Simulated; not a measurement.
`CC(=N)BCl`. Total charge 0; spin multiplicity 1.

```xyz
10

C    -0.8583   -0.3176   -0.7515
C     0.4014    0.1454   -0.0840
N     1.4566    0.5205   -0.7003
B     0.5285    0.2066    1.4804
Cl   -0.8063   -0.2756    2.4950
H    -1.1069   -1.3354   -0.4378
H    -1.7037    0.3085   -0.4523
H    -0.7654   -0.2934   -1.8393
H     1.3276    0.4626   -1.7162
H     1.5265    0.5784    2.0061
```

List the harmonic frequencies (cm⁻¹, unscaled) at PBE0-D4/def2-TZVP. (An estimate is asked.)

Computed: 40, 151, 182, 385, 414, 479, 756, 782, 869, 903, 1006, 1073, 1090, 1165, 1376, 1407, 1457, 1466, 1684, 2696, 3044, 3114, 3133, 3395.

Is this a minimum?

Yes, all 24 modes are real.

Give the ideal-gas thermochemistry at 298.15 K and 1 bar (rigid rotor, harmonic oscillator; point group Cs, symmetry number 1).

Zero-point energy 191.8 kJ/mol; H(298) − E = 210.6 kJ/mol; entropy 334.5 J/(mol·K), of which translation 164.9, rotation 111.2, vibration 58.4; G(298) − E = 110.8 kJ/mol. Modes under 100 cm⁻¹ are hindered rotations or soft bends, so the harmonic entropy is rough.

And at 400, 500, 600, 800 and 1000 K?


```tsv
T (K)	H − E (kJ/mol)	S (J/mol/K)	G − E (kJ/mol)
400	221.0	364.4	75.2
500	233.0	391.2	37.4
600	246.6	415.9	-3.0
800	277.2	459.8	-90.6
1000	311.4	497.9	-186.5
```

Rotational constants (cm⁻¹)?

0.2915, 0.07573, 0.06078.

Wall-clock times of runs on this molecule (10 atoms): PBE0-D4/def2-TZVP relaxation, 31 s; PBE0-D4/def2-TZVP vibrational analysis, 91 s. They ran on 4 threads of Arm Neoverse N1 (where recorded). Some hosts were shared, so the times are rough. The program was a development build.
